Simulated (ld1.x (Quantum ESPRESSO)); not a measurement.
# Pseudopotential generation for Th: PAW, LDA (PZ), scalar-relativistic.

Th, PAW, made with ld1.x (Quantum ESPRESSO) 7.5 (LDA (PZ), scalar-relativistic). Core [Xe] 4f14 5d10, reference 5f0 6s2 6p6 6d2 7s0 7p0 (charge +2). Waves: 6s (bound): rcut 1.90, rcutus 2.25 bohr; 7s (bound, empty): rcut 1.90, rcutus 2.25 bohr; 6p (bound): rcut 2.95, rcutus 3.25 bohr; 7p (bound, empty): rcut 2.95, rcutus 3.25 bohr; 6d (bound): rcut 3.35, rcutus 4.35 bohr; 6d channel at -0.3 Ry: rcut 3.35, rcutus 4.35 bohr; 5f (bound, empty): rcut 1.00, rcutus 1.35 bohr; 5f channel at 0.3 Ry: rcut 1.00, rcutus 1.35 bohr. Local part: all-electron potential smoothed inside 2.65 bohr (lloc = -1). Core correction: Bessel-smoothed model core inside 1.35 bohr. Augmentation charge: BESSEL, radius 1.05 bohr.

Poles of the logarithmic derivatives, all-electron (AE) and pseudo (PS). s: poles at -0.8, 2.0 (AE) and -0.8, 1.5, 4.1 (PS) Ry. d: poles at -1.0, 1.1, 4.5 (AE) and -1.0, 0.6 (PS) Ry. f: poles at -1.2, 0.5, 3.1 (AE) and -1.2, 0.5, 3.1 (PS) Ry. Test radius 4.68 bohr.

- Configuration tests: test run stopped at test 1 of 9 (negative rho)
- Lowest eigenvalue of the overlap operator: -1.15 (d channel); it is negative, so in a basis up to 400 Ry S is not positive definite and the file is unfit for use

The ghost test of this file was not conclusive. Its overlap operator is not positive definite in a basis up to 400 Ry (lowest eigenvalue s -0.09, p -0.11, d -1.15), so the file is unfit for use: the generalised eigenproblem breaks down once the basis is large enough, and its test numbers describe a broken file.

The run behind this took 1.3 s of wall time on one thread (processor not recorded).
